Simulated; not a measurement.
Reactions of CH$_{3}$CdF (`[CH3][Cd][F]`).

Calculated with an electronic-structure code (gas phase, PBE0-D4/def2-TZVP geometries, no zero-point term in ΔE). CBS: MP2 limit from def2 TZ/QZ plus the TZ coupled-cluster correction, frozen cores. This one scheme is used for every species. def2 core potentials past Kr. For Cd, Mg outer-core shells are correlated without core-valence functions, which leaves a few kJ/mol of doubt a bond. One conformer a species, not always the lowest.

(1) Order these by ΔE at CCSD(T)/CBS, lowest first. (An estimate is asked.)
A. `[CH3][Cd][F]` + `O[SiH2][SiH](S)Cl` → `[CH3][Cd][SH]` + `O[SiH2][SiH](F)Cl`
B. `[CH3][Cd][F]` + `C=CCC(C)C` → `[CH3][Cd][CH](C)C` + `C=CCF`
C. `[CH3][Cd][F]` + `SBCl` → `[F][Cd][Cl]` + `CBS`
D. `[CH3][Cd][F]` + `[OH][Al]([F])[F]` → `[CH3][Cd][OH]` + `[F][Al]([F])[F]`
E. `[CH3][Cd][F]` + `CC` → `C[CH2][Cd][CH3]` + H–F
F. `[CH3][Cd][F]` + `[NH2][Mg][Cl]` → `[CH3][Cd][NH2]` + `[F][Mg][Cl]`

Largest T1 diagnostic: 0.015, for `[F][Cd][Cl]`.

Answers

(1) A (-26.1 kcal/mol), F (-12.9 kcal/mol), C (-9.7 kcal/mol), D (-0.7 kcal/mol), E (+22.1 kcal/mol), B (+37.0 kcal/mol).

Wall times of runs on species here: PBE0-D4/def2-TZVP vibrational analysis (15 runs), 1.2 s to 2.6 min each. They ran on 2 to 4 threads of various AMD EPYC and Arm Neoverse processors (where recorded), plus one NVIDIA H100 GPU for one of the runs. Some shared hosts and GPUs; development build.
